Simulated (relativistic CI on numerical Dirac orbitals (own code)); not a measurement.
Computed by Dirac-Coulomb-Breit CI, KLI orbitals optimised for each configuration, QED by a radiative potential, unscaled Slater integrals (own radial code, finite nucleus).

The strongest absorption lines from the ground level of an ion, among the configurations computed and to levels below about 4600 eV (vacuum wavelength in Å, gf): 2.8709 (0.13), 2.8792 (0.9), 2.8802 (0.67), 2.8852 (0.46), 2.8885 (0.091), 12.647 (1.9), 13.221 (1.3), 13.646 (0.12).

Q: Which ion is it?
A. Db LXXXI
B. Cn LXXXVIII
C. Db LXXXIII
D. Cf LXXIV

A: A. Db LXXXI has 25 electrons and the ground level 3s²3p⁶3d⁷ ⁴F9/2; the strongest line goes to 3s²3p⁵3d⁸ ²F°7/2. The pattern of lines fixes the number of electrons, and along that sequence the line energies rise steadily with the charge (about as its square where n changes within one kind of shell, about linearly where n is kept but much faster in heavy ions where fine structure, which grows about as Z⁴, sets the gap, and irregularly where shells cross), which fixes Z. Configurations outside the model, such as inner-shell arrays, can give stronger lines. At this charge energies of transitions that change n are usually good to better than 1 %, and those within a shell (Δn = 0) to a few per cent.

LS names give the leading component of a level, which can be under half, so a name can repeat, a term be missing and a line seem to break the LS rules.

Time and hardware: the calculation behind this needed 1.1 s of wall time on one thread (processor not recorded).
